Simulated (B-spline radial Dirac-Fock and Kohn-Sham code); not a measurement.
Model: Dirac-Fock ΔSCF + Breit + QED. Program: a radial finite-basis atomic code. Free atoms and ions in their tabulated ground configurations, energies from the vacuum level.

Q: Order these levels by binding energy, lowest first.
A. Lr⁺ 4f5/2
B. Er⁺ 4p1/2
C. Hs 5p1/2
D. Pt⁷⁺ 4d3/2
E. Pu²⁺ 4f7/2
F. Fm⁷⁺ 4f5/2

A: B (377.8 eV), E (443.0 eV), D (454.1 eV), C (565.4 eV), A (693.7 eV), F (716.0 eV).

Values without a named source are computed, but for edge energies of neutral atoms, which are taken from tables.
